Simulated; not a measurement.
Species: the francium ion Fr2+. Configuration: [Xe] 4f14 5d9 6s2 6p5 7p1 (not the ground configuration). Calculated with a radial shooting solver on a logarithmic mesh with Libxc functionals: Dirac Kohn-Sham, exchange-only PBE, spin-unpolarised, spherical densities, finite nucleus; open shells fill j = l - 1/2 first; Fermi nuclear charge, rms radius 5.6951 fm.

Radial electron density D(r) = 4 pi r^2 rho(r):

```
   r/bohr * D(r) (the largest magnitude, 166, reaches the edge; | marks zero)
0.0009361 |    *
 0.001289 |       *
  0.00179 |           *
 0.002464 |                 *
 0.003394 |                        *
 0.004674 |                                *
 0.006436 |                                       *
 0.008864 |                                          *
   0.0123 |                                         *
  0.01695 |                                      *
  0.02334 |                                       *
  0.03214 |                                               *
  0.04426 |                                                      *
  0.06095 |                                                 *
  0.08393 |                                           *
   0.1165 |                                                   *
   0.1604 |                                            *
    0.221 |                              *
   0.3043 |                                   *
    0.419 |                           *
   0.5771 |            *
   0.8011 |         *
    1.103 |    *
    1.519 |  *
    2.092 |*
    2.881 *
    3.968 *
    5.508 *
    7.585 *
    10.45 *
```

D(r) has 4 maxima, at r = 0.00976, 0.0457, 0.127, 0.319 bohr, and minima at 0.0196, 0.0806, 0.228 bohr, inside which lie 2.05, 10.96, 30.15 electrons.

Timing: the calculation behind this took 0.24 s of wall time on one thread of Arm Neoverse N1. The host was shared with other jobs, which can slow a run.
